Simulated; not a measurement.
A set of 12 reactions (isomerisation), with CCSD(T)/CBS values in kJ/mol:

| reaction | ΔE |
| --- | --- |
| `CC[SiH2][AlH2]` → `[CH3][AlH][SiH2]C` | -53.3 |
| `S=C[SiH2]S` → `CS[Si]S` | -84.2 |
| `C=C=C(N)F` → `CC(F)=C=N` | -15.0 |
| `FB(S)O[SiH3]` → `F[SiH2]OBS` | -17.0 |
| `C[Si](C)(O)[SiH3]` → `CO[SiH2]C[SiH3]` | 93.1 |
| `C[NH][GeH2][Cl]` → `[NH2][GeH2][CH2]Cl` | 88.5 |
| `C[Si@H](O)[Si@H](O)F` → `CO[SiH](F)O[SiH3]` | -53.9 |
| `C[SiH](O)Cl` → `OC([SiH3])Cl` | 368.0 |
| `C[CH]([SiH3])[GeH3]` → `C[CH2][GeH2][SiH3]` | -18.0 |
| `N=C(N)BO` → `N=COBN` | -94.8 |
| `C[NH][GeH2][Cl]` → `[CH3][GeH]([NH2])[Cl]` | -82.9 |
| `CC(=O)C=O` → `O=C1CCO1` | -16.7 |

Gas-phase electronic energies from the program, PBE0-D4/def2-TZVP geometries. CCSD(T)/CBS is the MP2 limit (def2-TZVPP, def2-QZVPP) plus CCSD(T) − MP2 in def2-TZVPP, frozen cores. This one scheme is used for every species. DFT in def2-TZVPP. B3LYP here is the variant with VWN-RPA as its local correlation; programs differ in this. For Ge outer-core shells are correlated without core-valence functions, which leaves a few kJ/mol of doubt a bond. Scalar relativity is left out up to krypton. Each species was taken in one conformer, which may not be the lowest.

(1) Give the mean, mean absolute and largest difference (level minus CCSD(T)/CBS, kJ/mol) for: PBE-D4, r2SCAN-D4, PBE0-D4, ωB97X-V, B2PLYP, PBE, r2SCAN, PBE0, B3LYP, MP2/def2-TZVPP, CCSD/def2-TZVPP, CCSD(T)/def2-TZVPP, MP2/def2-QZVPP, SCS-MP2/def2-QZVPP. (Best estimate.)

The largest T1 diagnostic in the set is 0.015, for `O=C1CCO1` (customary mark 0.02).

CCSD(T)/CBS is a level of theory with its own doubt, and the functionals carry their triple-zeta basis error, so these figures describe this set and don't rank the functionals.

Results:

(1) The program gave:
```csv
level,mean,mean absolute,largest
PBE-D4,-1.0,11.6,30.1
r2SCAN-D4,-0.7,5.2,-10.9
PBE0-D4,-0.9,8.6,-19.2
ωB97X-V,-1.3,4.5,-10.9
B2PLYP,-1.1,3.5,-7.1
PBE,-1.5,11.7,28.8
r2SCAN,-0.9,5.2,-11.0
PBE0,-1.4,8.6,-18.5
B3LYP,-1.7,5.7,-11.2
MP2/def2-TZVPP,0.0,3.6,9.9
CCSD/def2-TZVPP,-0.6,3.4,-10.4
CCSD(T)/def2-TZVPP,-0.6,2.6,-5.1
MP2/def2-QZVPP,0.3,3.4,13.2
SCS-MP2/def2-QZVPP,-0.1,4.7,-13.3
```

Wall-clock times of runs on species here (8 to 15 atoms): PBE-D4/def2-TZVPP single point (23 runs), 1.6 to 9.5 s each on 2 to 4 threads, plus one NVIDIA H100 GPU for 5 of the runs; PBE0-D4/def2-TZVP vibrational analysis (13 runs), 71 s to 3 min each on 2 to 4 threads, plus one NVIDIA H100 GPU for one of the runs. They ran on various AMD EPYC, Arm Neoverse and Intel Xeon processors (where recorded). Some hosts and some GPUs were shared with other jobs. The program was a development build.
